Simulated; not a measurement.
Program: an electronic-structure code. Geometries: PBE0-D4/def2-TZVP. ΔE: electronic, gas phase. CCSD(T)/CBS is the MP2 limit (def2-TZVPP, def2-QZVPP) plus CCSD(T) − MP2 in def2-TZVPP, frozen cores. DFT in def2-TZVPP. B3LYP here is the variant with VWN-RPA as its local correlation; programs differ in this. For Ge, Se outer-core shells are correlated without core-valence functions, which leaves a few kJ/mol of doubt a bond. Scalar relativity is left out up to krypton. One conformer a species, not always the lowest.

Consider the redistribution: `[F][Ge]([F])([Cl])[SeH]` + `[CH3][GeH]([OH])[F]` → `[CH3][GeH]([OH])[SeH]` + `[F][Ge]([F])([F])[Cl]`.

`[F][Ge]([F])([Cl])[SeH]`:

Z-matrix (Å, degrees):
```
Ge
F 1 1.715
Cl 1 2.114 2 106.0
F 1 1.714 2 105.0 3 -115.1
Se 1 2.308 2 113.1 3 128.0
H 5 1.470 1 90.1 2 -73.6
```

`[CH3][GeH]([OH])[F]`:

Z-matrix (Å, degrees):
```
C
Ge 1 1.923
H 1 1.090 2 108.9
H 1 1.091 2 110.1 3 -119.5
H 1 1.090 2 110.2 3 119.9
O 2 1.766 1 107.0 3 53.9
F 2 1.745 1 108.4 3 -60.9
H 2 1.538 1 118.4 3 -179.5
H 6 0.960 2 113.6 1 -179.3
```

`[CH3][GeH]([OH])[SeH]`:

Cartesian coordinates in Å:
```
C 0.180 1.026 -1.020
Ge 0.261 -0.010 0.612
O 1.159 -1.479 0.157
Se -1.864 -0.594 1.457
H -0.335 1.970 -0.842
H 1.193 1.224 -1.373
H -0.357 0.462 -1.783
H 0.950 0.700 1.794
H 1.111 -2.160 0.833
H -2.298 -1.140 0.164
```

`[F][Ge]([F])([F])[Cl]`:

Cartesian coordinates in Å:
```
F 1.006 1.238 0.633
Ge -0.024 0.030 0.030
F -0.674 -0.804 1.358
F -1.307 0.801 -0.773
Cl 0.998 -1.264 -1.248
```

| level | ΔE (kcal/mol) | difference from CCSD(T)/CBS |
| --- | --- | --- |
| PBE-D4 | 5.1 | 0.8 |
| r2SCAN-D4 | 4.3 | 0.0 |
| PBE0-D4 | 4.4 | 0.1 |
| B3LYP-D4 | 5.5 | 1.2 |
| ωB97X-V | 4.6 | 0.3 |
| ωB97M-V | 4.7 | 0.4 |
| B2PLYP | 4.5 | 0.2 |
| PBE | 5.1 | 0.8 |
| r2SCAN | 4.3 | 0.0 |
| PBE0 | 4.5 | 0.2 |
| B3LYP | 5.5 | 1.2 |
| HF/def2-TZVPP | 3.5 | -0.8 |
| MP2/def2-TZVPP | 2.9 | -1.4 |
| SCS-MP2/def2-TZVPP | 3.2 | -1.1 |
| CCSD/def2-TZVPP | 3.1 | -1.2 |
| CCSD(T)/def2-TZVPP | 3.0 | -1.3 |
| HF/def2-QZVPP | 3.4 | -0.9 |
| MP2/def2-QZVPP | 3.6 | -0.7 |
| SCS-MP2/def2-QZVPP | 3.7 | -0.6 |
| HF/CBS(def2) | 3.4 | -0.9 |
| MP2/CBS(def2) | 4.2 | -0.1 |
| CCSD/CBS(def2) | 4.3 | 0.0 |
| CCSD(T)/CBS | 4.3 | 0 |

Largest T1 diagnostic among the species: 0.012.

CCSD(T)/CBS has its own doubt, a few kJ/mol and more with outer-core shells, so smaller differences from it don't rank the levels.

Wall times of runs on species here (5 to 10 atoms): PBE-D4/def2-TZVPP single point (4 runs), 1.6 to 2.5 s each; B3LYP-D4/def2-TZVPP single point (4 runs), 2.8 to 6.5 s each; B97M-V/def2-TZVPP single point (3 runs), 3.7 to 7.5 s each; wB97M-V/def2-TZVPP single point (4 runs), 7 to 15 s each; PBE0-D4/def2-TZVP relaxation (4 runs), 14 to 87 s each; CCSD(T)/def2-TZVPP single point (4 runs), 40 s to 4.4 min each. They ran on 2 to 4 threads of Arm Neoverse V1 or Arm Neoverse V2 (where recorded). Some hosts were shared, so the times are rough. The program was a development build.
